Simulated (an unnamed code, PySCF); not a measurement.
Molecule: CH₅O₃Si (charge 0, doublet). It need not be the lowest isomer of its formula. 
Coordinates optimised at B3LYP-D3(BJ)/def2-TZVP (unnamed code):
SMILES: O[Si]([CH2])(O)O
```xyz
10

Si    -0.0127    -0.0052     0.0101
C     -1.7481     0.5725    -0.0456
O      0.2222    -1.5097    -0.6068
O      0.9705     0.9494    -0.9102
O      0.3800    -0.0252     1.6011
H     -2.2558     0.7993    -0.9763
H     -2.3558     0.6809     0.8447
H      0.5816    -1.5596    -1.4963
H      0.9364     1.8981    -0.7658
H      1.1787    -0.4963     1.8528
```
Charge 0, spin multiplicity 2.

Total electronic energies in hartree. Cores are frozen in the correlated levels unless marked. Open shells are spin-unrestricted. Spin-orbit coupling is left out. Non-relativistic. Basis-set limits of correlation are two-point, X^-3; Hartree-Fock from the larger set. The bracket is a focal-point correction in the basis named.

```json
[
 {"level": "HF/STO-3G", "program": "unnamed code", "energy (Eh)": "-547.45373"},
 {"level": "HF/cc-pV(Q+d)Z", "program": "unnamed code", "energy (Eh)": "-554.59370"},
 {"level": "revPBE-D3(BJ)/def2-TZVPD", "program": "unnamed code + dftd3", "energy (Eh)": "-556.38202"},
 {"level": "PBE0/def2-TZVP", "program": "unnamed code", "energy (Eh)": "-556.10641"},
 {"level": "TPSSh/def2-TZVPD", "program": "PySCF", "energy (Eh)": "-556.53141"},
 {"level": "r2SCANh/def2-TZVPD", "program": "unnamed code", "energy (Eh)": "-556.35184"},
 {"level": "r2SCAN0-D4/def2-TZVPD", "program": "unnamed code + dftd4", "energy (Eh)": "-556.33043"},
 {"level": "r2SCAN0/def2-TZVPD", "program": "unnamed code", "energy (Eh)": "-556.32834"},
 {"level": "RI-MP2/CBS(cc-pV(T+d)Z,cc-pV(Q+d)Z)+[CCSD(T)-MP2]/cc-pV(T+d)Z", "program": "unnamed code", "energy (Eh)": "-555.7693"}
]
```

Totals of different functionals don't rank their quality; only differences between species are comparable.
